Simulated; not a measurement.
Correlation energies from several functionals, in hartree. Species: Ar3+ [Ne] 3s2 3p3; Ra2+ [Rn]; Fr4+ [Hg] 6p3. All-electron calculation, non-relativistic Kohn-Sham, LDA (Slater exchange, Perdew-Wang correlation), spin-polarised, spherical densities, point nucleus. Program: a radial shooting solver on a logarithmic mesh with Libxc functionals. Every spin shell is full or empty, so the densities are truly spherical. Functionals are evaluated on that one density, not self-consistently.

functional,Ar3+,Ra2+,Fr4+
PW92,-1.2297,-9.1253,-8.8839
VWN5,-1.2361,-9.1614,-8.9199
PZ,-1.2231,-9.1362,-8.8909
Wigner,-0.71148,-4.6659,-4.4542
Chachiyo,-1.2054,-9.0292,-8.7901
PBEsol,-0.66341,-6.0310,-5.8440
LYP,-0.62064,-4.7189,-4.5721
P86,-0.64493,-6.0610,-5.8709
PW91,-0.62542,-5.7854,-5.6096
OP (B88),-0.59362,-4.6359,-4.4856
TPSS,-0.56981,-5.3915,-5.2189
revTPSS,-0.58322,-5.4351,-5.2591
SCAN,-0.56442,-5.4179,-5.2536

Time and hardware: 3 timed runs behind this took 0.17 to 0.41 s of wall time each, on one thread (processor not recorded).
